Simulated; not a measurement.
Values are calculated unless marked as measured or tabulated.
Species: N4+. Configuration: 1s1 2s1 2p1 (not the ground configuration).

Code: a radial shooting solver on a logarithmic mesh with Libxc functionals. Model: scalar-relativistic Kohn-Sham, LDA (Slater exchange, Perdew-Wang correlation), spin-polarised, spherical densities, point nucleus; open shells are filled with parallel spins first.

Energy parts (eV):
| part | energy |
|---|---|
| total | -895.096 |
| kinetic | 894.173 |
| electron-nucleus | -1887.943 |
| Hartree | 187.308 |
| exchange-correlation | -88.634 |

Orbitals (lengths in bohr, moments of r in powers of bohr; r(90%) holds 90 % of the orbital's charge):
| orbital | occ. | eigenvalue (eV) | r(90%) | <r^2> | <1/r> |
|---|---|---|---|---|---|
| 1s up | 1 | -546.7944 | 0.389 | 0.06401 | 6.913 |
| 2s up | 1 | -99.0268 | 1.49 | 1.107 | 1.513 |
| 2p up | 1 | -90.8689 | 1.38 | 0.8863 | 1.485 |
| 3s up | 0 | -35.1529 | 3.50 | 6.590 | 0.6063 |
| 3p up | 0 | -32.7718 | 3.48 | 6.359 | 0.5945 |
| 3d up | 0 | -30.3409 | 3.14 | 4.887 | 0.5753 |

The highest occupied level is 2p up at -90.869 eV. Spin moment in Bohr magnetons: 3. Summed over all electrons, <r^2> = 2.057 bohr^2, which gives a Langevin (diamagnetic) susceptibility term of -1.63 x 10^-6 cm^3/mol.

The calculation behind this needed 0.08 s of wall time on one thread (processor not recorded).
